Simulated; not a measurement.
Reactions of `C[SiH](S)[AlH][OH]`.

Gas-phase electronic energies from the program, PBE0-D4/def2-TZVP geometries. CBS: MP2 limit from def2 TZ/QZ plus the TZ coupled-cluster correction, frozen cores. This one scheme is used for every species, atoms too. No spin–orbit coupling; open shells (•) take unrestricted orbitals. Spin–orbit coupling would lower the free atoms: a little for Al, C, O, S, Si. For Se outer-core shells are correlated without core-valence functions, so the limit isn't a true one: a few kJ/mol of doubt a bond, and 10 to 20 or more in all where bonds break to atoms. Scalar relativity is left out up to krypton. One conformer a species, not always the lowest. Close contacts that the SMILES don't draw, and that count in the energies: Al···S 2.63 Å in `C[SiH](S)[AlH][OH]`; Al···S 2.52 Å in `C[SiH](S)[SiH2][AlH2]`.

Question: Order these by ΔE at CCSD(T)/CBS, lowest first. (Best estimate.)
A. `C[SiH](S)[AlH][OH]` → Al• + C• + 7 H• + O• + S• + Si•
B. `C[SiH](S)[AlH][OH]` + H₂Se → `C[SiH](S)[SeH]` + `[OH][AlH2]`
C. `C[SiH](S)[AlH][OH]` + H₂O → `C[SiH](O)S` + `[OH][AlH2]`
D. `C[SiH](S)[AlH][OH]` → `[OH][AlH][SH]` + `C[SiH]`
E. `C[SiH](S)[AlH][OH]` + H₂ → `C[SiH2][AlH][OH]` + H₂S
F. `C[SiH](S)[AlH][OH]` + `CCl` → `C[SiH](S)CCl` + `[OH][AlH2]`
G. `C[SiH](S)[AlH][OH]` + CH₄ → `[CH3][AlH][SiH](C)S` + H₂O
H. `C[SiH](S)[AlH][OH]` + `[AlH2][SiH3]` → `C[SiH](S)[SiH2][AlH2]` + `[OH][AlH2]`

Answer: C (-25.8 kcal/mol), B (-17.8 kcal/mol), H (-14.4 kcal/mol), F (-1.1 kcal/mol), E (+8.7 kcal/mol), G (+33.9 kcal/mol), D (+41.2 kcal/mol), A (+966.0 kcal/mol).

Largest T1 diagnostic: 0.018, for Al•.

Wall-clock times of runs on species here (2 to 14 atoms): PBE0-D4/def2-TZVP relaxation (17 runs), 0.15 to 79 s each; PBE0-D4/def2-TZVP vibrational analysis (13 runs), 0.15 s to 4.5 min each. They ran on 2 to 4 threads of various AMD EPYC, Arm Neoverse and Intel Xeon processors (where recorded). Some hosts were shared with other jobs. The program was a development build.
